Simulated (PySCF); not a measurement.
Computed vibrations of [Eu(HCOO)3]−

[Eu(HCOO)3]− (singlet in the valence; each metal's 4f electrons, 7 of them, lie in its core potential, out of spins and levels). PySCF 2.14.0, RKS PBE0, Eu lcecp-0-SVP with ECP53, O def2-SVP, C def2-SVP, H def2-SVP; non-relativistic Hamiltonian with scalar-relativistic core potentials where named; density fitting; no spin-orbit coupling. Central differences of gradients.

```xyz
13

Eu    0.0000    0.0000    0.0000
O     2.3259    0.0000    1.1140
O     2.3259    0.0000   -1.1140
C     2.8985    0.0000    0.0000
H     4.0240    0.0000    0.0000
O    -1.1629    2.0143    1.1140
O    -1.1629    2.0143   -1.1140
C    -1.4492    2.5102    0.0000
H    -2.0120    3.4849    0.0000
O    -1.1630   -2.0143    1.1140
O    -1.1630   -2.0143   -1.1140
C    -1.4492   -2.5101    0.0000
H    -2.0120   -3.4849    0.0000
```

Run from Python with OMP_NUM_THREADS=4. Where DIIS fails, smearing, a level shift and second-order steps follow.
It took 5.9 min on 4 threads of AMD EPYC (Zen 3) (shared host).

Problem. What are the harmonic wavenumbers and infrared intensities?

Solution. Modes are labelled in D3h; negative numbers are unstable modes, those under 60 cm⁻¹ near the noise; a finer grid moves soft modes by up to 10 cm⁻¹.
```
cm⁻¹  km/mol  symmetry
 -49       –      a1''
  35     0.0       e''
  35     0.0       e''
  49     1.7        e'
  49     1.7        e'
  56    10.8      a2''
 159     0.0       a2'
 184     7.5        e'
 184     7.5        e'
 195    15.9      a2''
 196     0.0       e''
 196     0.0       e''
 214     0.0       a1'
 234   110.7        e'
 234   110.7        e'
 803    93.6        e'
 803    93.6        e'
 813     0.0       a1'
1077     0.0       a2'
1077     1.9        e'
1077     1.9        e'
1380     0.0       e''
1380     0.0       e''
1380    69.0      a2''
1431   246.5        e'
1431   246.5        e'
1436     0.0       a1'
1723     0.0       e''
1723     0.0       e''
1743  1370.4      a2''
2876   485.9        e'
2876   485.9        e'
2882     0.0       a1'
```

Problem. Is this a minimum?

Solution. Probably not: 1 unstable, though so soft as to be near the noise; the lowest moves the atoms so:
```
Eu   0.00  0.00  0.00
O    0.00  0.41  0.00
O    0.00 -0.41  0.00
C    0.00  0.00  0.00
H    0.00  0.00  0.00
O   -0.35 -0.20  0.00
O    0.35  0.20  0.00
C    0.00  0.00  0.00
H    0.00  0.00  0.00
O    0.35 -0.20  0.00
O   -0.35  0.20  0.00
C    0.00  0.00  0.00
H    0.00  0.00  0.00
```

An lcecp potential fixes the number of 4f electrons, so in runs with it no electron can move into or out of that shell.
